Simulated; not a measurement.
A set of 12 reactions (group exchange), with CCSD(T)/CBS values in kJ/mol:

| reaction | ΔE |
| --- | --- |
| `CC[Si]CC` + `CCO[SiH3]` → `CC[Si]O[SiH3]` + `CCCC` | -206.0 |
| `NB[SiH2][SeH]` + `C=CCO` → `C=C[SiH2]BN` + `OC[SeH]` | 85.2 |
| `NC[SiH]([SiH3])S` + `OBO` → `NCB(O)O` + `[SiH3][SiH2]S` | -14.6 |
| `C[SiH2]S[SiH2]Cl` + `CCOCC` → `CCO[SiH2]C` + `CCS[SiH2]Cl` | -54.0 |
| `CB[CH2][GaH2]` + `[BH]1[NH][SnH2]1` → `[CH3][SnH]1[BH][NH]1` + `B[CH2][GaH2]` | 16.5 |
| `[SiH3]C#CS` + `[OH][AlH2]` → `[OH][AlH][C]#CS` + SiH₄ | -36.3 |
| `FC(Cl)C(F)(F)F` + `ClBCl` → `FC(F)(F)B(Cl)Cl` + `FCCl` | -8.9 |
| `O[SiH2]N[SiH2][AlH2]` + `F/C=C/F` → `F/C=[C](\F)[AlH2]` + `O[SiH2]N[SiH3]` | -31.4 |
| `BN(C)[SiH2][SiH3]` + CH₄ → `BN(C)[SiH2]C` + SiH₄ | 1.8 |
| `[NH2][V](=[O])([Cl])[Cl]` + CH₄ → `[CH3][V](=[O])([Cl])[Cl]` + NH₃ | 98.5 |
| `N[SiH2][AlH2]` + `[CH3][SnH3]` → `[CH3][SnH2][SiH2]N` + `[AlH3]` | -25.5 |
| `[CH3][GaH][SiH3]` + `[F][GeH3]` → `[CH3][GaH][GeH2][F]` + SiH₄ | -21.8 |

Isolated molecules relaxed with PBE0-D4/def2-TZVP; ΔE leaves out vibrations. CCSD(T)/CBS adds triple-zeta CCSD(T) − MP2 to the extrapolated MP2 energy (def2 sets, frozen cores). This one scheme is used for every species. Double bonds are as drawn, so ΔE can hold a change between cis and trans. DFT in def2-TZVPP. B3LYP here is the variant with VWN-RPA as its local correlation; programs differ in this. Elements past krypton have def2 core potentials. For Ga, Ge, Se, Sn, V outer-core shells are correlated without core-valence functions, which leaves a few kJ/mol of doubt a bond. Scalar relativity is left out up to krypton. One conformer a species, not always the lowest.

Q: Give the mean, mean absolute and largest difference (level minus CCSD(T)/CBS, kJ/mol) for: r2SCAN-D4, PBE0-D4, ωB97M-V, PBE, r2SCAN, B3LYP, HF/def2-TZVPP, MP2/def2-TZVPP, CCSD(T)/def2-TZVPP, HF/def2-QZVPP, SCS-MP2/def2-QZVPP, HF/CBS(def2), MP2/CBS(def2), CCSD/CBS(def2). (An estimate is asked.)

A: the program gave:
| level | mean | mean absolute | largest |
| --- | --- | --- | --- |
| r2SCAN-D4 | 2.6 | 4.0 | 10.9 |
| PBE0-D4 | 5.0 | 5.8 | 11.0 |
| ωB97M-V | -0.2 | 2.5 | 8.1 |
| PBE | 5.2 | 8.0 | 13.3 |
| r2SCAN | 2.6 | 4.2 | 11.0 |
| B3LYP | 0.2 | 3.7 | 8.2 |
| HF/def2-TZVPP | -2.1 | 7.1 | -19.7 |
| MP2/def2-TZVPP | 1.1 | 5.1 | 34.4 |
| CCSD(T)/def2-TZVPP | 1.0 | 2.4 | 6.1 |
| HF/def2-QZVPP | -2.6 | 7.3 | -20.7 |
| SCS-MP2/def2-QZVPP | -0.8 | 4.5 | 18.8 |
| HF/CBS(def2) | -2.7 | 7.4 | -20.8 |
| MP2/CBS(def2) | 0.1 | 6.4 | 30.3 |
| CCSD/CBS(def2) | -1.2 | 2.2 | -13.6 |

The largest T1 diagnostic in the set is 0.032, for `[NH2][V](=[O])([Cl])[Cl]` (customary mark 0.02).

CCSD(T)/CBS is a level of theory with its own doubt, and the functionals carry their triple-zeta basis error, so these figures describe this set and don't rank the functionals.

Wall-clock times of runs on species here (4 to 15 atoms): PBE0-D4/def2-TZVPP single point (45 runs), 0.25 to 6.5 s each on 2 to 4 threads, plus one NVIDIA H100 GPU for 2 of the runs; B97M-V/def2-TZVPP single point (32 runs), 1 to 14 s each on 2 to 4 threads; wB97M-V/def2-TZVPP single point (45 runs), 0.9 to 18 s each on 2 to 4 threads, plus one NVIDIA H100 GPU for 2 of the runs; MP2/def2-QZVPP single point (37 runs), 3.5 to 46 s each on 2 to 4 threads, plus one NVIDIA H100 GPU for 3 of the runs; PBE0-D4/def2-TZVP relaxation (44 runs), 0.85 to 85 s each on 2 to 4 threads, plus one NVIDIA H100 GPU for 2 of the runs; PBE0-D4/def2-TZVP vibrational analysis (32 runs), 1.7 s to 4.5 min each on 2 to 4 threads. They ran on various AMD EPYC, Arm Neoverse and Intel Xeon processors (where recorded). Some hosts and some GPUs were shared, so the times are rough. The program was a development build.
